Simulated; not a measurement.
The radon ion Rn+, configuration [Hg] 6p5. Method: Dirac Kohn-Sham, LB94 model potential, spin-unpolarised, spherical densities, finite nucleus; open shells fill j = l - 1/2 first; Fermi nuclear charge, rms radius 5.6915 fm; computed with a radial shooting solver on a logarithmic mesh with Libxc functionals. Some entries of the table are withheld. Estimate them.

| orbital | occ. | eigenvalue (eV) | <r^2> (bohr^2) |
|---|---|---|---|
| 1s1/2 | 2 | -98676.73 | 0.0003146 |
| 2s1/2 | 2 | -17983.87 | 0.004682 |
| 2p1/2 | 2 | (1) | 0.003262 |
| 2p3/2 | 4 | (2) | 0.004435 |
| 3s1/2 | 2 | -4428.727 | 0.03029 |
| 3p1/2 | 2 | -4125.045 | 0.02735 |
| 3p3/2 | 4 | -3499.049 | 0.03356 |
| 3d3/2 | 4 | -2998.234 | 0.02542 |
| 3d5/2 | 6 | -2866.959 | 0.02709 |
| 4s1/2 | 2 | -1067.213 | 0.1438 |
| 4p1/2 | 2 | -932.8799 | 0.1446 |
| 4p3/2 | 4 | -776.6166 | 0.1742 |
| 4d3/2 | 4 | -556.8185 | 0.1775 |
| 4d5/2 | 6 | -527.6187 | 0.1873 |
| 4f5/2 | 6 | -240.9111 | 0.1922 |
| 4f7/2 | 8 | -233.7832 | 0.1976 |
| 5s1/2 | 2 | -217.7880 | (3) |
| 5p1/2 | 2 | -168.7505 | 0.7337 |
| 5p3/2 | 4 | -135.2384 | 0.8974 |
| 5d3/2 | 4 | -64.7081 | (4) |
| 5d5/2 | 6 | -60.1801 | (5) |
| 6s1/2 | 2 | -36.2726 | 3.686 |
| 6p1/2 | 2 | -24.1530 | 5.069 |
| 6p3/2 | 3 | -19.8775 | 6.578 |

Answer. 
(1) 2p1/2 eigenvalue (eV): -17326.94
(2) 2p3/2 eigenvalue (eV): -14556.08
(3) 5s1/2 <r^2> (bohr^2): 0.6577
(4) 5d3/2 <r^2> (bohr^2): 1.261
(5) 5d5/2 <r^2> (bohr^2): 1.345

Run time: the run behind this took 0.21 s (wall time) on one thread (processor not recorded).
